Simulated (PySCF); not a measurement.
Electron correlation in Po⁷²⁺ (polonium, charge +72)

[Ne] 3s2, closed-shell 1S. All numbers are calculated (PySCF 2.14, scalar relativity by spin-free X2C-1e, in an uncontracted even-tempered set (17 s from 24 bohr⁻², ratio 2.5; 12 p from 31 bohr⁻², ratio 2.5; 4 d from 110 bohr⁻², ratio 2.7; 4 f from 170 bohr⁻², ratio 2.7)). Frozen: 1s2; 10 electrons correlated; the 17 highest virtual orbitals of each spin left out.

MP2 pair energies summed by pair of shells (mhartree):

| pair | energy | share (%) |
| --- | --- | --- |
| 2p-2p | -236.07 | 48.2 |
| 3s-3s | -89.26 | 18.2 |
| 2p-3s | -71.57 | 14.6 |
| 2s-2p | -70.23 | 14.3 |
| 2s-2s | -12.61 | 2.6 |
| 2s-3s | -10.21 | 2.1 |

Total MP2 correlation energy: -489.94 mhartree.

MP2 falls well short for the outer s pair, which is nearly degenerate with np².

At this charge the one-electron X2C treatment keeps the bare 1/r₁₂, with no two-electron picture change or Breit term. The effect here is smaller than on the frozen 1s shell; and a scalar Hamiltonian misses the large spin-orbit splitting of the p shells.
